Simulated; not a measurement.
One change: `C#CCCN` becomes `NCC[SiH2]N`.

PBE0-D4/def2-TZVP geometries, multiplicity 1. Each molecule was computed in one conformer, which needn't be the lowest.

| property | `C#CCCN` |
| --- | --- |
| HOMO–LUMO gap (PBE/def2-TZVPP) / eV | 5.67 |
| HOMO–LUMO gap (PBE0/def2-TZVPP) / eV | 8.02 |
| HOMO energy (PBE/def2-TZVPP) / eV | -5.60 |
| HOMO energy (ωB97M-V/def2-TZVPP) / eV | -9.51 |
| LUMO energy (B3LYP/def2-TZVPP) / eV | 0.58 |
| HOMO energy (B3LYP/def2-TZVPP) / eV | -6.86 |

(1) Give the same properties after the change, and the shifts. (Best estimate.)

## Answers

(1) The program gave:
| property | `NCC[SiH2]N` | shift |
| --- | --- | --- |
| HOMO–LUMO gap (PBE/def2-TZVPP) / eV | 5.06 | -0.61 |
| HOMO–LUMO gap (PBE0/def2-TZVPP) / eV | 7.37 | -0.65 |
| HOMO energy (PBE/def2-TZVPP) / eV | -5.29 | 0.31 |
| HOMO energy (ωB97M-V/def2-TZVPP) / eV | -9.18 | 0.33 |
| LUMO energy (B3LYP/def2-TZVPP) / eV | 0.29 | -0.29 |
| HOMO energy (B3LYP/def2-TZVPP) / eV | -6.55 | 0.31 |

With PBE0 the HOMO rises by 0.32 eV and the LUMO falls by 0.34 eV, so the gap narrows by about 0.66 eV. PBE moves the HOMO by 0.31 eV and ωB97M-V by 0.33 eV.

B3LYP here is the variant with VWN-RPA as its local correlation; programs differ in this.

Positive LUMOs are unbound, so they and the gaps depend on the basis.

Wall-clock times of runs on species here (12 to 15 atoms): PBE0-D4/def2-TZVPP single point (2 runs), 3.8 to 4 s each; wB97M-V/def2-TZVPP single point (2 runs), 15 to 16 s each; PBE0-D4/def2-TZVP relaxation (2 runs), 28 to 37 s each. They ran on 4 threads of Arm Neoverse N1 or Arm Neoverse V1. The hosts were shared, and the program was a development build.
